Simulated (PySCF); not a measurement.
CH$_{2}$Cl$_{2}$, charge +1, doublet, at a GFN2-xTB geometry (a state made from the parent by changing its charge; the spin is typed, not shown lowest).

Here is a job for PySCF.
```python
from pyscf import gto, scf, mp

mol = gto.M(
    atom='''
Cl   -1.481313    0.222517   -0.019464
C    -0.006502   -0.724822    0.054761
Cl    1.485072    0.196458   -0.012190
H    -0.014020   -1.320082    0.987986
H    -0.010861   -1.453565   -0.778434
''',
    basis='def2-svpd',
    charge=1,
    spin=1,
    verbose=4,
)

mf = scf.UHF(mol)
mf.kernel()

pt = mp.MP2(mf, frozen=11)
pt.kernel()
print('E(MP2) = %.10f' % pt.e_tot)
```

Task: Give the MP2 correlation energy at the level MP2/def2-SVPD in PySCF.

Result: -0.4451 Eh

Task: Give the SCF-reference Mulliken (on the basis functions themselves) charges in atom order at the level MP2/def2-SVPD.

Result: Cl1 -0.03, C2 0.27, Cl3 -0.03, H4 0.40, H5 0.40

Task: Give the total energy at the level MP2/def2-SVPD.

Result: -957.7407 Eh

Task: Predict the number of basis functions from MP2/def2-SVPD.

Result: 90

These values belong to the state on which the SCF converged, which isn't shown to be the lowest.
